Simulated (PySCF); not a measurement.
FGe, charge +1, singlet, at a GFN2-xTB geometry (a state made from the parent by changing its charge); M062X/aug-cc-pVDZ (PySCF).

Input for PySCF:
```python
from pyscf import gto, scf, dft

mol = gto.Mole()
mol.atom = '''
    F    -0.000000   -0.000000   -1.329701
    Ge    0.000000    0.000000    0.373978
'''
mol.basis = 'aug-cc-pvdz'
mol.charge = 1
mol.spin = 0
mol.verbose = 4
mol.build()

mf = dft.RKS(mol)
mf.xc = 'm062x'
mf.kernel()
mf.analyze()
```

It wrote (shortened):

```
PySCF version 2.14.0

[INPUT] verbose = 4
[INPUT] num. atoms = 2
[INPUT] num. electrons = 40
[INPUT] charge = 1
[INPUT] spin (= nelec alpha-beta = 2S) = 0
[INPUT] symmetry False subgroup None
[INPUT] Mole.unit = angstrom
[INPUT] Symbol           X                Y                Z      unit          X                Y                Z       unit  Magmom
[...]
nuclear repulsion = 89.4552534514777
number of shells = 17
number of NR pGTOs = 121
number of NR cGTOs = 59
basis = aug-cc-pvdz
ecp = {}

******** <class 'pyscf.dft.rks.RKS'> ********
method = RKS
initial guess = minao
damping factor = 0
level_shift factor = 0
DIIS = <class 'pyscf.scf.diis.CDIIS'>
diis_start_cycle = 1
diis_space = 8
diis_damp = 0
SCF conv_tol = 1e-09
SCF conv_tol_grad = None
SCF max_cycles = 50
direct_scf = True
direct_scf_tol = 1e-13
XC library pyscf.dft.libxc version 7.1.2
    S. Lehtola, C. Steigemann, M. J. T. Oliveira, and M. A. L. Marques,  SoftwareX 7, 1–5 (2018)
XC functionals = m062x
    Y. Zhao and D. G. Truhlar,  Theor. Chem. Acc. 120, 215 (2008)
    Y. Zhao and D. G. Truhlar,  Theor. Chem. Acc. 120, 215 (2008)
radial grids:
    Treutler-Ahlrichs [JCP 102, 346 (1995); DOI:10.1063/1.469408] (M4) radial grids

becke partition: Becke, JCP 88, 2547 (1988); DOI:10.1063/1.454033
pruning grids: <function nwchem_prune>
grids dens level: 3
symmetrized grids: False
atomic radii adjust function: <function treutler_atomic_radii_adjust>
small_rho_cutoff = 0
Set gradient conv threshold to 3.16228e-05
Initial guess from minao.
tot grids = 34904
init E= -2176.11541898991
[...]
cycle= 1 E= -2176.44835025731  delta_E= -0.333  |g|= 0.539  |ddm|= 1.34
[...]
cycle= 2 E= -2176.37538794776  delta_E= 0.073  |g|= 0.913  |ddm|=  1.1
[...]
cycle= 3 E= -2176.5213788305  delta_E= -0.146  |g|= 0.0556  |ddm|= 0.533
[...]
cycle= 4 E= -2176.5219424674  delta_E= -0.000564  |g|= 0.00849  |ddm|= 0.073
[...]
cycle= 5 E= -2176.52196487598  delta_E= -2.24e-05  |g|= 0.00149  |ddm|= 0.0145
[...]
cycle= 6 E= -2176.52196582864  delta_E= -9.53e-07  |g|= 0.000224  |ddm|= 0.00354
[...]
cycle= 7 E= -2176.52196587162  delta_E= -4.3e-08  |g|= 4.39e-05  |ddm|= 0.00076
[...]
cycle= 8 E= -2176.52196587315  delta_E= -1.53e-09  |g|= 7.97e-06  |ddm|= 0.000121
[...]
cycle= 9 E= -2176.52196587316  delta_E= -1.55e-11  |g|= 7.24e-07  |ddm|= 1.04e-05
[...]
Extra cycle  E= -2176.52196587317  delta_E= -5.46e-12  |g|= 1.77e-07  |ddm|= 2.38e-06
converged SCF energy = -2176.52196587317
**** SCF Summaries ****
Total Energy =                       -2176.521965873168483
Nuclear Repulsion Energy =              89.455253451477674
One-electron Energy =                -3198.549744380084121
Two-electron Energy =                  932.572525055437836
Two-electron Coulomb Energy =         1021.786518584604551
DFT Exchange-Correlation Energy =      -89.213993529166686
HOMO-LUMO gap [eV] =                    10.012986896376123
**** MO energy ****
[...]
 ** Mulliken pop on meta-lowdin orthogonal AOs  **
 ** Mulliken pop  **
 ** Mulliken atomic charges  **
charge of    0F =     -0.40990
charge of    1Ge =      1.40990

WARN: System has nonzero charge 1; the dipole moment is origin-dependent.
Location of origin: [0. 0. 0.]

Dipole moment(X, Y, Z, Debye): -0.00000,  0.00000,  3.05999
```
